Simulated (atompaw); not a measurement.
## lithium PAW (atompaw): all-electron and pseudo phase curves

atompaw 4.2.0.5 input, output lines left out:

```
Li 3
GGA-PBE scalarrelativistic loggrid 1500 logderivrange -6 5 276
2 2 0 0 0 0
2 0 1
2 1 0
0 0 0
v
v
v
2
3.00 2.65 2.15 2.95
n
y
0.25
n
y
0.45
n
custom polynom2 7 10 vanderbiltortho sinc
3 -0.5 vpsmatchnc
0.55
1.00
3.00
3.00
3.00
```

The phase is arctan(r·u′/u) with u = r·R(r), unwrapped; energies in Ry, scanned from -6 to 5 Ry. A pole is an energy at which the radial function vanishes at the test radius. The pseudo phase is shifted by a multiple of π to meet the all-electron one at the reference energy, and phase errors are pseudo minus all-electron; the curves can meet again beyond the range given. Levels narrower than the energy grid can be missing from the lists of poles.

| channel | radius (bohr) | reference energy (Ry) | poles, all-electron | poles, pseudo | unbroken range about the reference energy with phases within 0.05 rad | phase error 1 Ry above the reference energy (rad) |
| --- | --- | --- | --- | --- | --- | --- |
| s | 3.00 | -0.21 | -3.82, 1.01 | -3.82, 1.00 | below 2.7 | -0.000 |
| p | 3.00 | -0.08 | 0.94, 4.67 | 0.94, 4.21 | below 2.0 | -0.001 |
| d | 3.00 | 0.45 | 2.73 | 4.39 | below 0.8 | +0.166 |

A Bessel basis up to 400 Ry misses an occupied level by 2.48 Ry, so cutoffs and ghosts were not judged.

Phases in the s channel:

| E (Ry) | all-electron | pseudo |
| --- | --- | --- |
| -6.00 | 1.429 | 1.429 |
| -5.76 | 1.426 | 1.426 |
| -5.52 | 1.423 | 1.423 |
| -5.28 | 1.419 | 1.419 |
| -5.04 | 1.415 | 1.415 |
| -4.80 | 1.410 | 1.410 |
| -4.56 | 1.406 | 1.406 |
| -4.32 | 1.400 | 1.400 |
| -4.08 | 1.394 | 1.394 |
| -3.84 | 1.372 | 1.373 |
| -3.60 | -1.757 | -1.757 |
| -3.36 | -1.766 | -1.766 |
| -3.12 | -1.775 | -1.775 |
| -2.88 | -1.785 | -1.785 |
| -2.64 | -1.796 | -1.796 |
| -2.40 | -1.810 | -1.810 |
| -2.16 | -1.827 | -1.827 |
| -1.92 | -1.847 | -1.847 |
| -1.68 | -1.872 | -1.872 |
| -1.44 | -1.906 | -1.906 |
| -1.20 | -1.953 | -1.953 |
| -0.96 | -2.024 | -2.024 |
| -0.72 | -2.143 | -2.143 |
| -0.48 | -2.378 | -2.378 |
| -0.24 | -2.936 | -2.936 |
| 0.00 | -3.811 | -3.811 |
| 0.24 | -4.297 | -4.297 |
| 0.48 | -4.510 | -4.510 |
| 0.72 | -4.625 | -4.625 |
| 0.96 | -4.700 | -4.700 |
| 1.20 | -4.758 | -4.759 |
| 1.44 | -4.809 | -4.810 |
| 1.68 | -4.860 | -4.862 |
| 1.92 | -4.918 | -4.921 |
| 2.16 | -4.993 | -4.998 |
| 2.40 | -5.105 | -5.118 |
| 2.64 | -5.307 | -5.341 |
| 2.88 | -5.752 | -5.859 |
| 3.12 | -6.585 | -6.745 |
| 3.36 | -7.184 | -7.274 |
| 3.60 | -7.446 | -7.500 |
| 3.84 | -7.577 | -7.617 |
| 4.08 | -7.655 | -7.688 |
| 4.32 | -7.708 | -7.739 |
| 4.56 | -7.746 | -7.777 |
| 4.80 | -7.776 | -7.810 |

Time and hardware: the atompaw run behind this took 0.52 s (wall time) on one thread (processor not recorded).
